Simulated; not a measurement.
`C[CH2][AlH][CH3]` + CH₃OH → `CO[CH2][AlH][CH3]` + CH₄  (substitution at a C–C bond)

Calculated with an electronic-structure code (gas phase, PBE0-D4/def2-TZVP geometries, no zero-point term in ΔE). CCSD(T)/CBS adds triple-zeta CCSD(T) − MP2 to the extrapolated MP2 energy (def2 sets, frozen cores). This one scheme is used for every species. DFT in def2-TZVPP. One conformer a species, not always the lowest.

`C[CH2][AlH][CH3]`:

Cartesian coordinates in Å:
```
C 0.552 -1.431 -0.926
C -0.682 -0.540 -1.052
Al -0.842 0.939 0.227
C 0.496 1.282 1.610
H 1.477 -0.861 -1.050
H 0.608 -1.908 0.056
H 0.566 -2.231 -1.673
H -0.741 -0.110 -2.061
H -1.598 -1.144 -0.970
H -2.116 1.896 0.129
H 1.334 0.581 1.588
H 0.043 1.231 2.607
H 0.902 2.295 1.515
```

CH₃OH:

Z-matrix (Å, degrees):
```
C
O 1 1.409
H 1 1.097 2 112.4
H 1 1.090 2 107.0 3 -118.5
H 1 1.097 2 112.4 3 123.0
H 2 0.959 1 108.5 3 -61.6
```

`CO[CH2][AlH][CH3]`:

Cartesian coordinates in Å:
```
C 0.788 -0.586 1.664
O -0.256 -1.271 1.044
C -0.011 -1.465 -0.343
Al -0.205 0.178 -1.446
C -0.869 1.844 -0.678
H 0.522 -0.441 2.711
H 0.958 0.403 1.206
H 1.732 -1.149 1.610
H -0.763 -2.187 -0.687
H 0.956 -1.974 -0.494
H 0.131 0.069 -3.002
H -1.646 2.292 -1.304
H -1.275 1.702 0.327
H -0.064 2.585 -0.608
```

CH₄:

Z-matrix (Å, degrees):
```
C
H 1 1.090
H 1 1.090 2 109.5
H 1 1.090 2 109.5 3 -120.0
H 1 1.090 2 109.5 3 120.0
```

```json
{"level": "B2PLYP", "ΔE (kcal/mol)": "8.1"}
{"level": "CAM-B3LYP", "ΔE (kcal/mol)": "7.5"}
```

(1) What does CCSD(T)/CBS give? (Estimate.)

Largest T1 diagnostic among the species: 0.011.

Results:

(1) The program gave: +9.2 kcal/mol. The listed levels differ from it by -1.1, -1.7 kcal/mol.

At CCSD(T), def2-SVP lies −2.0 kcal/mol from the extrapolated value and def2-TZVPP −0.7 kcal/mol. Leaving LDA and LC-ωPBE aside and taking each functional with its dispersion term where it has one, the values, not all of them listed here, spread over 4.0 kcal/mol, from BLYP-D4 to PBE-QIDH. LDA lies −1.3 kcal/mol from PBE without D4. From r2SCAN to r2SCAN0 (25 % exact exchange), in def2-TZVPP and without D4, ΔE moves by +1.3 kcal/mol.

CCSD(T)/CBS has its own doubt, a few kJ/mol and more with outer-core shells, so smaller differences from it don't rank the levels.

Wall-clock times of runs on species here (5 to 14 atoms): BLYP-D4/def2-TZVPP single point (4 runs), 0.25 to 2.7 s each; CCSD(T)/def2-SVP single point (4 runs), 0.2 to 13 s each; PBE0-D4/def2-TZVPP single point (4 runs), 0.25 to 3.7 s each; PBE0-D4/def2-TZVP relaxation (4 runs), 0.85 to 42 s each; CCSD(T)/def2-TZVPP single point (4 runs), 0.55 s to 4.5 min each; PBE0-D4/def2-TZVP vibrational analysis (4 runs), 1.7 s to 3.9 min each. They ran on 2 to 4 threads of Arm Neoverse V1 or Intel Xeon at 2.8 GHz (where recorded). Some hosts were shared with other jobs. The program was a development build.
